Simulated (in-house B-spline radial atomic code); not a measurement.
Whole-atom quantities along the 14-electron series, configuration 1s2 2s2 2p6 3s2 3p1/2(2). Breit and QED terms are first order and not part of the total energy; the density at the nucleus is averaged over the nuclear charge. Computed with a radial B-spline atomic code at the basis-set limit: Dirac-Hartree-Fock, jj configuration that fills j = l - 1/2 first, finite nuclei.

```
  ion   Z  E/Z² (Eh)  Σ<r²> (bohr²)  n(0)/Z³ (bohr⁻³)  Lamb diamagnetic shielding (ppm)  repulsion over attraction  Breit energy (eV)  self-energy (eV)  vacuum polarisation (eV)
 U78+  92    -2.3516        0.10972            6.9004                           9072.34                   0.027679             793.56            905.33                   -216.69
Np79+  93          ?              ?                 ?                                 ?                          ?                  ?                 ?                         ?
Pu80+  94    -2.3704        0.10325            7.5937                           9419.84                   0.026927             855.91            993.65                   -245.63
Am81+  95    -2.3801        0.10017            7.9799                           9599.88                   0.026559             888.61           1040.88                   -261.56
Cm82+  96    -2.3901       0.097193            8.4805                           9785.35                   0.026194             922.43           1090.27                   -278.85
Bk83+  97    -2.4002       0.094313            8.9345                            9974.7                   0.025835              957.3           1141.85                   -297.03
Cf84+  98          ?              ?                 ?                                 ?                          ?                  ?                 ?                         ?
Es85+  99     -2.421       0.088827            9.8963                             10368                   0.025132            1030.44              1252                   -337.01
```

**Question.** Fill in the row of Np79+.

**Answer.** E/Z² (Eh): -2.361; Σ<r²> (bohr²): 0.10643; n(0)/Z³ (bohr⁻³): 7.3333; Lamb diamagnetic shielding (ppm): 9245.07; repulsion over attraction: 0.027298; Breit energy (eV): 824.32; self-energy (eV): 948.52; vacuum polarisation (eV): -230.99.

**Question.** Fill in the row of Cf84+.

**Answer.** E/Z² (Eh): -2.4105; Σ<r²> (bohr²): 0.091526; n(0)/Z³ (bohr⁻³): 9.3892; Lamb diamagnetic shielding (ppm): 10168.6; repulsion over attraction: 0.025482; Breit energy (eV): 993.27; self-energy (eV): 1195.72; vacuum polarisation (eV): -316.33.

**Question.** With what power of Z does the column «Breit energy (eV)» change over this range?

**Answer.** A fit of the logarithm of its size against log Z from Z = 92 to 99 has slope 3.56.

Time and hardware: 8 timed runs behind this needed 0.13 to 0.2 s of wall time each (median 0.19 s), on one thread (processor not recorded).
